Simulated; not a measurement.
Ionisation ladder of ytterbium, from Yb I to Yb X. Each ion is in the ground configuration listed by NIST, and IE = E(next ion) - E(this ion). Method: scalar-relativistic Kohn-Sham, PBEsol, spin-unpolarised, spherical densities, finite nucleus; Fermi nuclear charge, rms radius 5.3108 fm; computed with a radial shooting solver on a logarithmic mesh with Libxc functionals.

[
 {"species": "Yb I", "configuration": "[Xe] 4f14 6s2", "IE, Delta-SCF (eV)": "6.544", "-e(HOMO) (eV)": "3.068", "HOMO": "4f", "IE, NIST (eV)": "6.254", "kind": "exp.", "error (eV)": "+0.290"},
 {"species": "Yb II", "configuration": "[Xe] 4f14 6s1", "IE, Delta-SCF (eV)": "12.124", "-e(HOMO) (eV)": "9.260", "HOMO": "6s", "IE, NIST (eV)": "12.179", "kind": "exp.", "error (eV)": "-0.055"},
 {"species": "Yb III", "configuration": "[Xe] 4f14", "IE, Delta-SCF (eV)": "26.629", "-e(HOMO) (eV)": "17.664", "HOMO": "4f", "IE, NIST (eV)": "25.05", "kind": "semi-emp.", "error (eV)": "+1.576"},
 {"species": "Yb IV", "configuration": "[Xe] 4f13", "IE, Delta-SCF (eV)": "46.470", "-e(HOMO) (eV)": "36.049", "HOMO": "4f", "IE, NIST (eV)": "43.61", "kind": "semi-emp.", "error (eV)": "+2.860"},
 {"species": "Yb V", "configuration": "[Xe] 4f12", "IE, Delta-SCF (eV)": "81.528", "-e(HOMO) (eV)": "57.220", "HOMO": "4f", "IE, NIST (eV)": "-", "kind": "", "error (eV)": "-"},
 {"species": "Yb VI", "configuration": "[Kr] 4d10 4f12 5s2 5p5", "IE, Delta-SCF (eV)": "97.726", "-e(HOMO) (eV)": "74.795", "HOMO": "4f", "IE, NIST (eV)": "99", "kind": "theory", "error (eV)": "-1.274"},
 {"species": "Yb VII", "configuration": "[Kr] 4d10 4f12 5s2 5p4", "IE, Delta-SCF (eV)": "114.45", "-e(HOMO) (eV)": "93.143", "HOMO": "4f", "IE, NIST (eV)": "117", "kind": "theory", "error (eV)": "-2.6"},
 {"species": "Yb VIII", "configuration": "[Kr] 4d10 4f12 5s2 5p3", "IE, Delta-SCF (eV)": "131.63", "-e(HOMO) (eV)": "112.21", "HOMO": "4f", "IE, NIST (eV)": "135", "kind": "theory", "error (eV)": "-3.4"},
 {"species": "Yb IX", "configuration": "[Kr] 4d10 4f12 5s2 5p2", "IE, Delta-SCF (eV)": "149.23", "-e(HOMO) (eV)": "131.94", "HOMO": "4f", "IE, NIST (eV)": "163", "kind": "theory", "error (eV)": "-13.8"},
 {"species": "Yb X", "configuration": "[Kr] 4d10 4f12 5s2 5p1", "IE, Delta-SCF (eV)": "167.20", "-e(HOMO) (eV)": "152.30", "HOMO": "4f", "IE, NIST (eV)": "182", "kind": "theory", "error (eV)": "-14.8"}
]

Reference values: NIST Atomic Spectra Database (exp. = measured, semi-emp. = semi-empirical, theory = theoretical value adopted there). Errors are taken from the NIST values before rounding. The ionisation energy per charge of the ion left behind rises most, in proportion, at Yb III ([Xe] 4f14), from 6.062 to 8.876 eV. Against the entries that are not theoretical the mean signed error is +4.3 % and the largest +6.6 %. Spin polarisation and multiplet splitting are left out, so open shells lie too high by an amount that depends on their filling. Spin-orbit splitting is averaged out at the scalar-relativistic level.

Beside tabulated values, note that spin-unpolarised runs miss the spin-polarisation part of the exchange energy of open shells. No tabulated value is given for the 4+ ions of Nd, Pm and Eu to Yb, where it belongs to another shell than the one emptied here.

Time and hardware: 11 timed runs behind this took 0.17 to 6.2 s of wall time each (median 0.18 s), on one thread (processor not recorded).
